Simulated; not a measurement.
Pulling on the Br1–F2 bond in BrF (multiplicity 1 held). Energies count from the point at 1.774 Å.


Restricted levels (R-, RO-) in cc, def2 and unpolarised 6-31G sets keep to the state of the molecule at rest. U- levels take the lowest unrestricted solution at each point, which mixes spins at long bonds. Active spaces are followed from rest. Curves can end on different states.

Frozen-core correlation. Filled d and f shells under p-block atoms count as core.

The values were computed with an electronic-structure code.

| level | energy at R = 7.097 Å (eV) |
|---|---|
| R-PBE/cc-pVTZ | 4.389 |
| U-PBE/cc-pVTZ | 3.079 |
| R-r2SCAN/cc-pVTZ | 4.755 |
| R-B3LYP/cc-pVTZ | … |
| U-SCS-MP2/cc-pVTZ | … |
| U-CCSD(T)/cc-pVTZ | 2.455 |
| R-CCSDT(Q)/cc-pVTZ | 2.393 |
| FIC-NEVPT4(SD) on CASSCF(14,8)/cc-pVTZ | 2.418 |
| FIC-MRCISD+Q on CASSCF(14,8)/cc-pVTZ | 2.376 |

**Question.** Fill in the missing entries.

**Answer.** 
- R-B3LYP/cc-pVTZ, energy at R = 7.097 Å (eV): 5.150
- U-SCS-MP2/cc-pVTZ, energy at R = 7.097 Å (eV): 2.568

Doubts at one or more of the structures used: a restricted determinant that unrestricted orbitals would lower (R-PBE/cc-pVTZ, R-r2SCAN/cc-pVTZ, R-B3LYP/cc-pVTZ, R-CCSDT(Q)/cc-pVTZ); a spin-contaminated determinant (U-PBE/cc-pVTZ, U-SCS-MP2/cc-pVTZ, U-CCSD(T)/cc-pVTZ); other coupled-cluster roots lie near (R-CCSDT(Q)/cc-pVTZ); T1 above 0.05 (R-CCSDT(Q)/cc-pVTZ).
